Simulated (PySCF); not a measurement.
# Atomic charges against the basis set

Compound: C2H8SSi.
Bonds: C1–Si2, Si2–S3, S3–C4. Hydrogens: H5, H6, H7 on C1; H8, H9 on Si2; H10, H11, H12 on C4.

PBE0 throughout (PySCF), one geometry, spherical d and f functions. Geometry: PBE0-D3(BJ)/def2-SVP, one conformer, isolated molecule. Atoms taken as equivalent share a column and are averaged.

Mulliken charges (e):

```csv
basis,functions,C1,Si2,S3,C4,H5/H6/H7,H8/H9,H10/H11/H12
STO-3G,36,-0.397,+0.516,-0.038,-0.317,+0.077,-0.122,+0.082
6-31G,60,-0.820,+0.618,-0.105,-0.751,+0.208,-0.103,+0.214
pcSseg-0,60,-1.171,+0.726,-0.238,-0.909,+0.274,-0.038,+0.282
6-31G*,80,-0.771,+0.466,-0.145,-0.692,+0.209,-0.069,+0.217
cc-pVDZ,104,-0.269,+0.286,-0.205,-0.197,+0.075,-0.050,+0.087
def2-SVP,104,-0.362,+0.440,-0.287,-0.183,+0.087,-0.073,+0.093
"6-311+G(2d,p)",172,-0.726,+0.463,-0.041,-0.604,+0.170,-0.066,+0.177
aug-cc-pVDZ,172,+0.401,+0.144,-0.135,+0.221,-0.247,+0.270,-0.143
def2-TZVP,184,-0.502,+0.248,-0.215,-0.358,+0.147,-0.030,+0.149
IGLO-III,238,-0.625,+0.844,-0.267,-0.550,+0.152,-0.174,+0.164
cc-pVTZ,240,-0.387,+0.264,-0.202,-0.287,+0.113,-0.040,+0.118
```

IAO charges (e):

| basis | functions | C1 | Si2 | S3 | C4 | H5/H6/H7 | H8/H9 | H10/H11/H12 |
| --- | --- | --- | --- | --- | --- | --- | --- | --- |
| STO-3G | 36 | -0.645 | +0.639 | -0.057 | -0.490 | +0.135 | -0.122 | +0.130 |
| 6-31G | 60 | -0.699 | +0.554 | -0.173 | -0.513 | +0.170 | -0.091 | +0.167 |
| pcSseg-0 | 60 | -0.702 | +0.548 | -0.172 | -0.508 | +0.169 | -0.086 | +0.166 |
| 6-31G* | 80 | -0.706 | +0.679 | -0.183 | -0.494 | +0.162 | -0.128 | +0.158 |
| cc-pVDZ | 104 | -0.704 | +0.679 | -0.179 | -0.490 | +0.160 | -0.129 | +0.157 |
| def2-SVP | 104 | -0.698 | +0.692 | -0.177 | -0.481 | +0.157 | -0.135 | +0.154 |
| 6-311+G(2d,p) | 172 | -0.728 | +0.711 | -0.185 | -0.505 | +0.165 | -0.136 | +0.161 |
| aug-cc-pVDZ | 172 | -0.716 | +0.684 | -0.188 | -0.497 | +0.164 | -0.128 | +0.160 |
| def2-TZVP | 184 | -0.731 | +0.721 | -0.183 | -0.507 | +0.165 | -0.139 | +0.161 |
| IGLO-III | 238 | -0.731 | +0.716 | -0.179 | -0.508 | +0.165 | -0.138 | +0.161 |
| cc-pVTZ | 240 | -0.729 | +0.709 | -0.185 | -0.506 | +0.165 | -0.135 | +0.161 |

Some averages cover members that differ in this geometry, most widely: H5/H6/H7, Mulliken in aug-cc-pVDZ -0.321 to -0.208; H10/H11/H12, Mulliken in aug-cc-pVDZ -0.171 to -0.128 e.

Which scheme is steadiest as the basis changes?

Largest range over the bases for any column: IAO 0.17 e, Mulliken 1.57 e. IAO charges move least and Mulliken charges most, counted in e. Without the minimal STO-3G basis the ranges are IAO 0.17, Mulliken 1.57 e.

How much do the charges still move between the two largest bases, IGLO-III and cc-pVTZ?

At most, over all atoms: Mulliken 0.580 e, IAO 0.007 e.

What do the same runs give for the total energy, the frontier levels and the dipole moment?

```csv
basis,energy (Eh),HOMO (eV),LUMO (eV),μ (D)
STO-3G,-759.6992,-3.18,6.27,0.88
6-31G,-768.2568,-6.65,0.58,1.61
pcSseg-0,-767.3711,-6.88,0.48,1.67
6-31G*,-768.3352,-6.64,0.54,1.18
cc-pVDZ,-768.3765,-6.64,0.58,0.89
def2-SVP,-768.1018,-6.67,0.60,0.92
"6-311+G(2d,p)",-768.4223,-6.76,-0.20,0.90
aug-cc-pVDZ,-768.3857,-6.76,-0.24,0.93
def2-TZVP,-768.4309,-6.76,0.15,0.84
IGLO-III,-768.4311,-6.70,0.09,0.76
cc-pVTZ,-768.4371,-6.76,0.24,0.86
```

The dipole is fixed by the density alone, so its range of 0.91 D shows that the density itself changes with the basis, not only its division among atoms.

Timing: 11 timed runs behind this (inputs of 12 atoms) needed 4.7 to 48 s of wall time each (median 15 s), on one thread of Arm Neoverse N1. For example: PBE0/STO-3G NMR shielding, 4.7 s; PBE0/6-31G NMR shielding, 9 s; PBE0/def2-SVP NMR shielding, 13 s; PBE0/6-311+G(2d,p) NMR shielding, 27 s; PBE0/def2-TZVP NMR shielding, 32 s; PBE0/cc-pVTZ NMR shielding, 48 s. Each time covers all that its run computed. The hosts were shared, so the times are rough.
